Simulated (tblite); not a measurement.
Compound: C7H6FNSi.
SMILES with atom numbers: `[N:1]#[C:2][SiH2:3]/[CH:4]=[C:5]1[CH:6]=[CH:7][C:8]/1=[CH:9]\[F:10]` (hydrogens: H11, H12 on Si3; H13 on C4; H14 on C6; H15 on C7; H16 on C9)

A start from a force field or distance geometry was refined with tblite 0.8.0, GFN2-xTB geometry optimisation, gas phase. Values at the start:

```json
{"coordinate": "N1≡C2", "start": "1.159 Å"}
{"coordinate": "C2–Si3", "start": "1.806 Å"}
{"coordinate": "Si3–C4", "start": "1.865 Å"}
{"coordinate": "Si3–H11", "start": "1.463 Å"}
{"coordinate": "C4=C5", "start": "1.319 Å"}
{"coordinate": "C4–H13", "start": "1.069 Å"}
{"coordinate": "C5–C6", "start": "1.466 Å"}
{"coordinate": "C5–C8", "start": "1.446 Å"}
{"coordinate": "C6=C7", "start": "1.320 Å"}
{"coordinate": "C6–H14", "start": "1.079 Å"}
{"coordinate": "C7–C8", "start": "1.479 Å"}
{"coordinate": "C7–H15", "start": "1.089 Å"}
{"coordinate": "C8=C9", "start": "1.321 Å"}
{"coordinate": "C9–F10", "start": "1.366 Å"}
{"coordinate": "C9–H16", "start": "1.078 Å"}
{"coordinate": "C2–Si3–C4", "start": "110.9°"}
{"coordinate": "Si3–C4–C5", "start": "121.8°"}
{"coordinate": "C4–C5–C6", "start": "139.0°"}
{"coordinate": "C4–C5–C8", "start": "132.6°"}
{"coordinate": "C5–C8–C9", "start": "140.3°"}
{"coordinate": "C6–C5–C8", "start": "88.3°"}
{"coordinate": "C7–C8–C9", "start": "132.9°"}
{"coordinate": "C8–C9–F10", "start": "117.0°"}
{"coordinate": "C2–Si3–C4–C5", "start": "73°"}
{"coordinate": "Si3–C4–C5–C6", "start": "-179°"}
{"coordinate": "C4–C5–C6–C7", "start": "179°"}
{"coordinate": "C4–C5–C8–C7", "start": "-179°"}
```

**Question.** How do these coordinates change at the GFN2-xTB level?

**Answer.** 
```
  coordinate  GFN2-xTB (Å or °)  change
      C2–Si3              1.871  +0.065
       C5–C8              1.494  +0.048
       C6=C7              1.352  +0.032
      C9–F10              1.345  -0.021
      C7–H15              1.073  -0.016
      C4–H13              1.084  +0.015
       N1≡C2              1.145  -0.014
      Si3–C4              1.877  +0.012
       C4=C5              1.329  +0.010
       C5–C6              1.473  +0.007
       C7–C8              1.472  -0.007
      C6–H14              1.073  -0.006
     Si3–H11              1.466  +0.003
       C8=C9              1.322  +0.001
      C9–H16              1.079  +0.001
   C8–C9–F10              121.7    +4.7
    C5–C8–C9              135.7    -4.6
   Si3–C4–C5              126.2    +4.4
    C4–C5–C8              136.9    +4.3
    C7–C8–C9              137.0    +4.1
    C4–C5–C6              135.9    -3.1
   C2–Si3–C4              108.0    -2.9
    C6–C5–C8               87.2    -1.1
C2–Si3–C4–C5                 58     -15
Si3–C4–C5–C6                178      -3
 C4–C5–C6–C7               -179      +2
 C4–C5–C8–C7                179      -2
```

The energy falls by 8.2 kcal/mol over 93 L-BFGS steps, the largest force on an atom goes from 3.12 to 0.010 eV/Å, and the atoms move by 0.183 Å rms after alignment. The bond that changes most is C2–Si3 (cyano carbon to SiH2 silicon), which lengthens by 0.065 Å. Bonds longer at the end by more than 0.005 Å: 7 of 16; shorter: 6. Among the dihedrals that turn most is H12–Si3–C4–C5, from -171° to 174°. Rotational constants go from 1551, 819.5, 618.8 to 1456, 851.1, 605.1 MHz.

Its GFN2-xTB frequencies are all real (lowest 37 cm⁻¹). The numbers are those of one conformer.

All values are computed, not measured.

Wall times with 16 atoms in the input: GFN2-xTB harmonic vibrations run, 1.1 s; GFN2-xTB geometry optimisation, 1.2 s. They ran on one thread of Arm Neoverse N1. This isn't a like-for-like benchmark. The hosts were shared with other jobs, which can slow a run.
